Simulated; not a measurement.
All-electron atom: Es36+ in [Kr] 4d10 4f14 5s2 5p1.

Method: Dirac Kohn-Sham, BLYP, spin-unpolarised, spherical densities, finite nucleus; open shells fill j = l - 1/2 first; Fermi nuclear charge, rms radius 5.85 fm (estimated from 0.836 A^(1/3) + 0.57 fm); computed with a radial shooting solver on a logarithmic mesh with Libxc functionals.

Energy parts (eV):
total: -907418.50
kinetic: 1163890.51
electron-nucleus: -2313372.32
Hartree: 255786.47
exchange-correlation: -13723.17

Orbitals (lengths in bohr, moments of r in powers of bohr; <r^-3> diverges for s and p1/2):
| orbital | occ. | eigenvalue (eV) | <r^-3> |
|---|---|---|---|
| 1s1/2 | 2 | -139795.3 | - |
| 2s1/2 | 2 | -27818.29 | - |
| 2p1/2 | 2 | -26976.57 | - |
| 2p3/2 | 4 | -21421.92 | 46340 |
| 3s1/2 | 2 | -8030.696 | - |
| 3p1/2 | 2 | -7637.956 | - |
| 3p3/2 | 4 | -6328.621 | 11930 |
| 3d3/2 | 4 | -5709.572 | 2142 |
| 3d5/2 | 6 | -5455.301 | 1573 |
| 4s1/2 | 2 | -2935.067 | - |
| 4p1/2 | 2 | -2751.845 | - |
| 4p3/2 | 4 | -2389.230 | 3377 |
| 4d3/2 | 4 | -2099.190 | 583.4 |
| 4d5/2 | 6 | -2033.218 | 417.1 |
| 4f5/2 | 6 | -1653.102 | 109.9 |
| 4f7/2 | 8 | -1634.299 | 102.0 |
| 5s1/2 | 2 | -1431.555 | - |
| 5p1/2 | 1 | -1350.250 | - |
| 5p3/2 | 0 | -1229.556 | 1167 |

The highest occupied level is 5p1/2 at -1350.2 eV. Summed over all electrons, <r^2> = 4.710 bohr^2, which gives a Langevin (diamagnetic) susceptibility term of -3.73 x 10^-6 cm^3/mol. The electron density at the nucleus is 1.121e+07 e/bohr^3. The density falls to 0.001 e/bohr^3 at r = 1.20 bohr.

Run time: the calculation behind this took 0.11 s (wall time) on one thread (processor not recorded).
